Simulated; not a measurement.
Results of a calculation; reference values are marked as such.
Species: Be III. Configuration: [He].

Code: a radial shooting solver on a logarithmic mesh with Libxc functionals. Model: non-relativistic Kohn-Sham, PBEsol, spin-unpolarised, spherical densities, point nucleus.

Energy parts (hartree):
part                     energy
total                 -13.53351
kinetic                13.47921
electron-nucleus      -29.34667
Hartree                 4.51520
exchange-correlation   -2.18125

Orbitals (lengths in bohr, moments of r in powers of bohr; r(max) is where P^2 peaks):
orbital  occ.  eigenvalue (hartree)   <r^2>  r(max)  <1/r>
1s          2              -4.82773  0.2383  0.2665  3.668

The highest occupied level is 1s at -131.37 eV. The electron density at the nucleus is 34.32 e/bohr^3. Summed over all electrons, <r^2> = 0.4766 bohr^2, which gives a Langevin (diamagnetic) susceptibility term of -0.377 x 10^-6 cm^3/mol. The density falls to 0.001 e/bohr^3 at r = 1.48 bohr. For comparison, the ionisation energy in NIST's Atomic Spectra Database is 153.90 eV (theoretical). In exact Kohn-Sham theory the highest level is minus the ionisation energy, but local and semilocal functionals leave it too shallow, through self-interaction and a potential that decays too fast; potentials with the right tail come closer. Virial ratio -V/T = 2.00403.

The run behind this needed 0.03 s (wall time) on one thread (processor not recorded).
